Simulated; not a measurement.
Reactions of AlClH$_{6}$Si$_{2}$, SMILES `[AlH2][SiH2][SiH2]Cl`.

Calculated with an electronic-structure code (gas phase, PBE0-D4/def2-TZVP geometries, no zero-point term in ΔE). CCSD(T)/CBS adds triple-zeta CCSD(T) − MP2 to the extrapolated MP2 energy (def2 sets, frozen cores). This one scheme is used for every species. DFT in def2-TZVPP. Each species was taken in one conformer, which may not be the lowest. Close contacts that the SMILES don't draw, and that count in the energies: Cl···Al 2.53 Å in `[AlH2][SiH2][SiH2]Cl`; Al···F 1.96 Å in `[F][AlH][SiH2][SiH2][AlH2]`; H···Al 2.01 Å in `[AlH2][SiH2][SiH2][SiH3]`.

```
                                                                                   reaction  CCSD(T)/CBS(def2) (kJ/mol)
           `[AlH2][SiH2][SiH2]Cl` + `O[BH][AlH][F]` → `[F][AlH][SiH2][SiH2][AlH2]` + `OBCl`                           ?
                        `[AlH2][SiH2][SiH2]Cl` + `OC=S` → `[AlH2][O]C=S` + `[SiH3][SiH2]Cl`                           ?
        `[AlH2][SiH2][SiH2]Cl` + `C=CN[SiH2]Cl` → `C=CN([SiH2]Cl)[SiH2]Cl` + `[AlH2][SiH3]`                         -26
                              `[AlH2][SiH2][SiH2]Cl` + `BC` → `CB[SiH2][SiH2]Cl` + `[AlH3]`                          46
    `[AlH2][SiH2][SiH2]Cl` + `O[SiH2][SiH2]Cl` → `O[SiH2][SiH2][SiH2]Cl` + `[AlH2][SiH2]Cl`                          33
`[AlH2][SiH2][SiH2]Cl` + `NN([SiH3])[SiH3]` → `N[SiH2][SiH2]Cl` + `[AlH2][N]([SiH3])[SiH3]`                        -297
                 `[AlH2][SiH2][SiH2]Cl` + `CCC(C)F` → `CC[CH](C)[AlH2]` + `F[SiH2][SiH2]Cl`                           ?
    `[AlH2][SiH2][SiH2]Cl` + `F[SiH](F)[SiH3]` → `[AlH2][SiH2][SiH2][SiH3]` + `F[SiH](F)Cl`                         -22
      `[AlH2][SiH2][SiH2]Cl` + `O[SiH2]N[SiH3]` → `[SiH3]N[SiH2][SiH2]Cl` + `O[SiH2][AlH2]`                          75
                    `[AlH2][SiH2][SiH2]Cl` + `C=CCF` → `F[CH2][AlH2]` + `C=C[SiH2][SiH2]Cl`                          41
```

(1) Fill in the missing values. (An estimate is asked.)

Largest T1 diagnostic: 0.018, for `[AlH2][O]C=S`.

## Answers

(1) Computed: `[AlH2][SiH2][SiH2]Cl` + `O[BH][AlH][F]` → `[F][AlH][SiH2][SiH2][AlH2]` + `OBCl`: -92.8 kJ/mol; `[AlH2][SiH2][SiH2]Cl` + `OC=S` → `[AlH2][O]C=S` + `[SiH3][SiH2]Cl`: -103.2 kJ/mol; `[AlH2][SiH2][SiH2]Cl` + `CCC(C)F` → `CC[CH](C)[AlH2]` + `F[SiH2][SiH2]Cl`: -116.6 kJ/mol.

Wall times of runs on species here (4 to 16 atoms): PBE0-D4/def2-TZVPP single point (31 runs), 0.35 to 10 s each on 2 to 4 threads, plus one NVIDIA H100 GPU for one of the runs; PBE0-D4/def2-TZVP relaxation (31 runs), 1.1 s to 2 min each on 2 to 4 threads, plus one NVIDIA H100 GPU for one of the runs; CCSD(T)/def2-TZVPP single point (31 runs), 0.85 s to 11 min each on 2 to 4 threads, plus one NVIDIA H100 GPU for 3 of the runs; PBE0-D4/def2-TZVP vibrational analysis (26 runs), 6 s to 4 min each on 2 to 4 threads, plus one NVIDIA H100 GPU for one of the runs. They ran on various AMD EPYC, Arm Neoverse and Intel Xeon processors (where recorded). Some hosts and some GPUs were shared, and the program was a development build.
